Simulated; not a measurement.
The numbers below are computed, except where a source is named.
All-electron atom: Zn II in [Ar] 3d10 4s1 (the NIST ground configuration).

Code: a radial shooting solver on a logarithmic mesh with Libxc functionals. Model: Dirac Kohn-Sham, exchange-only B88, spin-unpolarised, spherical densities, point nucleus.

Energy parts (hartree):
part                   energy
total             -1794.68955
kinetic            1829.30516
electron-nucleus  -4321.79997
Hartree             768.10907
exchange            -70.30381

Orbitals (lengths in bohr, moments of r in powers of bohr; <r^-3> diverges for s and p1/2):
orbital,occ.,eigenvalue (hartree),<r^-3>,<1/r>
1s1/2,2,-350.3921,-,30.23
2s1/2,2,-42.87440,-,6.620
2p1/2,2,-37.80405,-,6.579
2p3/2,4,-36.92585,770.0,6.422
3s1/2,2,-5.05762,-,2.096
3p1/2,2,-3.45345,-,1.963
3p3/2,4,-3.34064,99.61,1.924
3d3/2,4,-0.69566,9.691,1.523
3d5/2,6,-0.68246,9.424,1.512
4s1/2,1,-0.49046,-,0.5363
4p1/2,0,-0.26935,-,0.4009
4p3/2,0,-0.26504,3.842,0.3950

The highest occupied level is 4s1/2 at -13.346 eV. The density falls to 0.001 e/bohr^3 at r = 3.65 bohr. For comparison, the ionisation energy in NIST's Atomic Spectra Database is 17.964 eV (measured). In exact Kohn-Sham theory the highest level is minus the ionisation energy, but local and semilocal functionals leave it too shallow, through self-interaction and a potential that decays too fast; potentials with the right tail come closer. Summed over all electrons, <r^2> = 22.78 bohr^2, which gives a Langevin (diamagnetic) susceptibility term of -18 x 10^-6 cm^3/mol.

Beside tabulated values, note that spin-unpolarised runs miss the spin-polarisation part of the exchange energy of open shells.

Time and hardware: the run behind this took 0.14 s (wall time) on one thread (processor not recorded).
